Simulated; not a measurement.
Problem. Rf, 104 electrons, occupied as [Hg] 5f14 6p5 6d2 7s2 7p1 (not the ground configuration). All-electron calculation, Dirac Kohn-Sham, LDA (Slater exchange, Perdew-Wang correlation), spin-unpolarised, spherical densities, point nucleus; open shells fill j = l - 1/2 first. Program: a radial shooting solver on a logarithmic mesh with Libxc functionals. Some entries of the table are withheld. Estimate them.

| orbital | occ. | eigenvalue (hartree) | <r^2> (bohr^2) | <r> (bohr) |
|---|---|---|---|---|
| 1s1/2 | 2 | -5794.473 | 0.0001801 | 0.01120 |
| 2s1/2 | 2 | -1136.939 | 0.002598 | 0.04611 |
| 2p1/2 | 2 | -1099.681 | 0.001735 | 0.03661 |
| 2p3/2 | 4 | -834.9799 | 0.002889 | 0.04864 |
| 3s1/2 | 2 | -297.8096 | 0.01699 | 0.1212 |
| 3p1/2 | 2 | -281.0583 | 0.01506 | 0.1130 |
| 3p3/2 | 4 | -218.1292 | 0.02107 | 0.1345 |
| 3d3/2 | 4 | -193.2836 | 0.01555 | 0.1151 |
| 3d5/2 | 6 | -181.6236 | 0.01711 | 0.1211 |
| 4s1/2 | 2 | -81.21843 | 0.07703 | 0.2608 |
| 4p1/2 | 2 | -73.45291 | 0.07572 | 0.2575 |
| 4p3/2 | 4 | -56.06154 | 0.1009 | 0.2980 |
| 4d3/2 | 4 | -44.27253 | 0.09723 | 0.2905 |
| 4d5/2 | 6 | -41.27335 | 0.1047 | 0.3018 |
| 4f5/2 | 6 | -25.72686 | 0.09265 | 0.2827 |
| 4f7/2 | 8 | -24.87445 | 0.09601 | 0.2880 |
| 5s1/2 | 2 | -19.37536 | 0.3081 | 0.5246 |
| 5p1/2 | 2 | -16.10442 | 0.3260 | (1) |
| 5p3/2 | 4 | -11.41470 | 0.4351 | (2) |
| 5d3/2 | 4 | -6.75185 | 0.5145 | 0.6730 |
| 5d5/2 | 6 | -6.06983 | 0.5579 | 0.7008 |
| 6s1/2 | 2 | -2.99094 | 1.446 | 1.138 |
| 6p1/2 | 2 | (3) | 1.762 | 1.252 |
| 6p3/2 | 3 | (4) | 2.605 | 1.520 |
| 5f5/2 | 6 | -0.84615 | 1.024 | 0.9238 |
| 5f7/2 | 8 | -0.73539 | 1.093 | 0.9527 |
| 7s1/2 | 2 | -0.27024 | (5) | 3.093 |
| 6d3/2 | 2 | -0.18527 | 6.626 | 2.359 |
| 6d5/2 | 0 | -0.14306 | 7.936 | 2.572 |
| 7p1/2 | 1 | -0.10676 | 18.92 | 4.053 |
| 7p3/2 | 0 | -0.05624 | 31.23 | 5.198 |

Solution. 
(1) 5p1/2 <r> (bohr): 0.5384
(2) 5p3/2 <r> (bohr): 0.6223
(3) 6p1/2 eigenvalue (hartree): -1.97315
(4) 6p3/2 eigenvalue (hartree): -1.20053
(5) 7s1/2 <r^2> (bohr^2): 10.83

Timing: the run behind this needed 0.26 s (wall time) on one thread (processor not recorded).
